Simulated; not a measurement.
Input and output for CH₅FO₂Si (`OC[SiH](O)F`).

```yaml
crystal:
  periodic: [false, false, false]
  atoms:
    - {symbol: O, position_ang: [-1.076584, -0.939804, -0.902908]}
    - {symbol: C, position_ang: [-0.313203, -0.939167, 0.309221]}
    - {symbol: Si, position_ang: [0.551291, 0.718518, 0.446692]}
    - {symbol: O, position_ang: [1.404973, 1.004900, -0.911600]}
    - {symbol: F, position_ang: [-0.632804, 1.791387, 0.590057]}
    - {symbol: H, position_ang: [-1.814468, -0.334048, -0.790320]}
    - {symbol: H, position_ang: [0.418778, -1.745669, 0.212587]}
    - {symbol: H, position_ang: [-0.934503, -1.182556, 1.180363]}
    - {symbol: H, position_ang: [1.463385, 0.901550, 1.594179]}
    - {symbol: H, position_ang: [1.016433, 0.673689, -1.725372]}
basis:
  gaussian: {orbitals: cc-pVTZ, fitting: {mean_field: def2-universal-jkfit}, final_grid: {core_spheres: 20, valence_spheres: 16, degree: 47}}
hamiltonian: {xc: {name: wB97X}, pseudopotentials: {relativity: scalar}}
scf: {lower_state_search: full}
output: {forces: true}
```

```sh
$ dft run in.yaml --threads 4 --pin off --events-out ev --progress --plain --max-ram 10444MiB
```

Output, abridged:

```
Functional definition: wB97X
524 factors; integrals over basis functions are off by at most 1.1e0 eV
524 factors; integrals over basis functions are off by at most 7.2e-7 eV
mean field evaluation 1: about -15824.6891 eV, gradient 6.5e1 eV
mean field evaluation 2: about -15824.6888 eV, gradient 6.5e1 eV
mean field evaluation 4: about -15831.3009 eV, gradient 4.2e0 eV
mean field evaluation 8: about -15831.3416 eV, gradient 1.5e-1 eV
mean field evaluation 16: about -15831.3417 eV, gradient 3.4e-5 eV
mean field -15831.34166784 eV, -581.7910754242 hartree, gradient 3.4e-5 eV, S^2 0.000000; 0 other end points of the search recorded, 0 dependent functions left out
reference -15831.34163764 eV, -581.7910743147 hartree; 25, 25 occupied and 199, 199 virtual orbitals, 524 factors
Total energy: -15831.34163764 eV, -581.7910743147 hartree
Relativity: scalar
Atom 0 at    -1.076584    -0.939804    -0.902908 Å, force    -0.160563     0.104631    -0.070234 eV/Å
Atom 1 at    -0.313203    -0.939167     0.309221 Å, force     0.067688    -0.097735     0.173663 eV/Å
Atom 2 at     0.551291     0.718518     0.446692 Å, force     0.211220    -0.267423     0.224906 eV/Å
Atom 3 at     1.404973     1.004900    -0.911600 Å, force     0.057700    -0.014428    -0.329488 eV/Å
Atom 4 at    -0.632804     1.791387     0.590057 Å, force    -0.288009     0.256623     0.029969 eV/Å
Atom 5 at    -1.814468    -0.334048    -0.790320 Å, force     0.102595    -0.093279    -0.021027 eV/Å
Atom 6 at     0.418778    -1.745669     0.212587 Å, force    -0.058998     0.048834     0.007358 eV/Å
Atom 7 at    -0.934503    -1.182556     1.180363 Å, force     0.045523     0.017342    -0.077726 eV/Å
Atom 8 at     1.463385     0.901550     1.594179 Å, force    -0.041212    -0.012366    -0.042947 eV/Å
Atom 9 at     1.016433     0.673689    -1.725372 Å, force     0.064055     0.057801     0.105525 eV/Å
Dipole moment:    -0.129639    -0.234540     0.071764 e Å
```

Hardware: 4 threads of a server CPU on a shared host. Wall time 3.6 s, peak host memory 0.54 GiB.
